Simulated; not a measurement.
`[F][GeH2][C](F)(F)F` + HBr → `[F][GeH2][Br]` + trifluoromethane at 700 K and 1 bar (ligand exchange at a Ge–C bond).

Gas-phase electronic energies from the program, PBE0-D4/def2-TZVP geometries. CCSD(T)/CBS adds triple-zeta CCSD(T) − MP2 to the extrapolated MP2 energy (def2 sets, frozen cores). This one scheme is used for every species. For Br, Ge outer-core shells are correlated without core-valence functions, which leaves a few kJ/mol of doubt a bond. Scalar relativity is left out up to krypton.

```
              species  CCSD(T)/CBS energy (Eh)  H − E (kJ/mol)  S (J/(mol·K))
`[F][GeH2][C](F)(F)F`              -2514.55457           158.7          470.4
                  HBr              -2573.91920            36.5          223.7
      `[F][GeH2][Br]`              -4750.49448            96.2          372.7
             `FC(F)F`               -338.02896           105.5          315.2
```

H − E and S are ideal-gas, rigid-rotor, harmonic terms from PBE0-D4/def2-TZVP. 1 Eh = 2625.50 kJ/mol, R = 8.31446 J/(mol·K).

Task: By hand: ΔE, ΔH, ΔS and ΔG.

Result: ΔE = (-4750.49448) + (-338.02896) − (-2514.55457) − (-2573.91920) = -0.04967 Eh = -130.4 kJ/mol. Δ(H − E) = 96.2 + 105.5 − 158.7 − 36.5 = 6.5, so ΔH = -123.9 kJ/mol. ΔS = 372.7 + 315.2 − 470.4 − 223.7 = -6.2 J/(mol·K). ΔG = -123.9 − 700 × (-6.2)/1000 = -119.6 kJ/mol.

Task: By hand: the equilibrium constant, and the temperature at which ΔG would vanish if ΔH and ΔS stayed fixed.

Result: log₁₀ K = −ΔG/(RT ln 10) = 8.9. ΔG = 0 at ΔH/ΔS = 19984 K, far beyond where these terms or the molecules hold.

The number of gas molecules stays the same, so ΔS is small and ΔH decides. A doubt of 5 kJ/mol in ΔE shifts log₁₀ K by 0.4 here. Modes under 60 cm⁻¹, often nearly free rotors, make the harmonic entropy too high. These are equilibria of isolated gas molecules and say nothing of rates. Largest T1 diagnostic: 0.013 (customary marks: 0.02 for closed shells, 0.045 for open ones).

Wall-clock times of runs on species here (2 to 8 atoms): PBE0-D4/def2-TZVP relaxation (4 runs), 2.5 to 29 s each; PBE0-D4/def2-TZVP vibrational analysis (4 runs), 3.5 s to 2.3 min each. They ran on 2 to 4 threads of various AMD EPYC and Arm Neoverse processors (where recorded). Some hosts were shared, and the program was a development build.
